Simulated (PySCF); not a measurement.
A survey of $^{19}$F NMR shifts

Equivalent nuclei averaged, no solvent, non-relativistic, one computed conformer. Geometry: PBE0-D3(BJ)/def2-SVP; GIAO PBE0/pcSseg-1 shieldings; PySCF 2.14.0 with density-fitted response routines.

Shieldings were converted by a linear fit to measured shifts: $^{19}$F (scatter 6.9 ppm rms, 7.8 ppm with the 5 outliers that the fit left out vs CFCl3, solution or neat liquid, with a term for F on sp3 carbon). A few per cent of atoms miss by over 2 rms, more outside the fitted compound classes.

Question: Give the $^{19}$F shifts of `CC(C)O[C@@H](C)[C@H](F)Cl`, `O=C1OC[C@H](F)O1`.

Answer: 
```json
{"compound": "CC(C)O[C@@H](C)[C@H](F)Cl", "environment": "fluorine on an sp3 carbon", "δ (ppm)": "-139.6"}
{"compound": "O=C1OC[C@H](F)O1", "environment": "fluorine on an sp3 carbon", "δ (ppm)": "-117.0"}
```

Question: Match the shifts -109.0, -144.1, -215.1 ppm to `CC(C)O[C@@H](C)[C@@H](F)Cl`, `C#Cc1cc(F)cc(Br)c1`, `CO[C@](C)(CF)CCCl`.

Answer: -109.0: C#Cc1cc(F)cc(Br)c1 (aryl fluorine); -144.1: CC(C)O[C@@H](C)[C@@H](F)Cl (fluorine on an sp3 carbon); -215.1: CO[C@](C)(CF)CCCl (fluorine on an sp3 carbon).

Relativistic effects, spin–orbit coupling among them, are left out; they matter for the fourth-row atoms present and their neighbours.

Timing: 5 timed runs behind this (PBE0/pcSseg-1 NMR shielding; inputs of 10 to 21 atoms) took 9.9 to 82 s of wall time each (median 50 s), on one thread of various Arm Neoverse and Intel Xeon processors (where recorded). Some hosts were shared with other jobs, which can slow a run.
